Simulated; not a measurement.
One elementary step

Start structure (CH$_{5}$BBrN, singlet), relaxed at PBE0-D4/def2-TZVP:

B1  (-0.755, -1.051, 0.292)
Br2  (-0.941, -2.911, -0.202)
N3  (0.227, -0.286, -0.300)
C4  (0.487, 1.111, -0.035)
H5  (0.836, -0.710, -0.983)
H6  (-1.501, -0.602, 1.104)
H7  (-0.220, 1.471, 0.712)
H8  (1.499, 1.261, 0.350)
H9  (0.369, 1.716, -0.938)
(Å)

The step: CH₅BBrN ([CH3][NH][BH][Br]) → CH₄BN ([BH][N][CH3]) + HBr; bonds formed: Br2–H5; bonds broken: B1–Br2, N3–H5. Computed with an electronic-structure code (basis: def2-TZVPP and def2-QZVPP); correlated methods freeze the cores. Filled d shells of the heavier atoms are correlated. The def2 sets are not built for correlating such inner shells, so the correlated values are less sure here. Extrapolation: Hartree–Fock as exp(−7.88 √X), correlation as X^−2.97. Energies below are by CCSD(T) at an estimated basis limit (MP2 extrapolated from triple and quadruple zeta, plus CCSD(T) − MP2 in triple zeta).

Q: What are the electronic barrier and the energy of the step, from the start structure to the end structure? (To be estimated.)

A: Computed: Barrier 272.2 kJ/mol; step energy 197.7 kJ/mol (uphill); reverse barrier, their difference, 74.5 kJ/mol. Barrier and step energy count from the start structure, the reverse barrier from the end structure.

The saddle point: One imaginary mode of 1137i cm⁻¹.
```json
{"pair": "Br2–H5", "start (Å)": "2.94", "saddle (Å)": "1.71", "end (Å)": "1.44"}
{"pair": "B1–Br2", "start (Å)": "1.93", "saddle (Å)": "2.82", "end (Å)": "3.83"}
{"pair": "N3–H5", "start (Å)": "1.01", "saddle (Å)": "1.31", "end (Å)": "2.11"}
```

Zero-point energy (harmonic, PBE0-D4): ZPE is 182.0 kJ/mol at the start and 157.9 kJ/mol at the saddle, so the barrier goes from 272.2 to 248.1 kJ/mol.

First-order rate constant out of the start structure at 298 K by transition-state theory, with harmonic vibrational free energies alone and no tunnelling: ΔA‡ = 245.7 kJ/mol, so k = (kB T/h) exp(−ΔA‡/kB T) ≈ 10^-30 s⁻¹ (an order of magnitude at best: rotation, the number of equivalent paths and anharmonicity are left out).

No T1 diagnostic of these runs exceeds 0.013.

Labels in which every atom is bracketed show which atoms are joined, not bond orders.

For scale, one of the runs: CCSD(T)/def2-TZVPP, 211 basis functions, launched by `dft run in.yaml --threads 4 --pin off --events-out ev --progress --plain --max-ram 9574MiB`. Time: 110 s of wall clock on 4 CPU threads of an Arm Neoverse V1; the host was shared. Peak host memory: 3.1 GiB.
